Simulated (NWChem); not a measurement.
```csv
,SMILES,formula,geometry optimised at
A,[SiH](C=O)(F)F,CH2F2OSi,PBE-D3(BJ)/def2-SVP
B,FC(F)C,C2H4F2,PBE0/def2-SVP
C,[Cl][Sr][Cl],SrCl2,PBE0/def2-SVP
D,[Cl][Hg][Cl],HgCl2,PBE0/def2-SVP
```

Problem. Rank by dipole moment, lowest first, as NWChem gives it at B3LYP/def2-SVP; def2 core potentials past Kr. Flexible species stand in one conformer each, which need not be the lowest.

Solution. D (0.00 D), A (0.34 D), B (2.02 D), C (4.28 D)
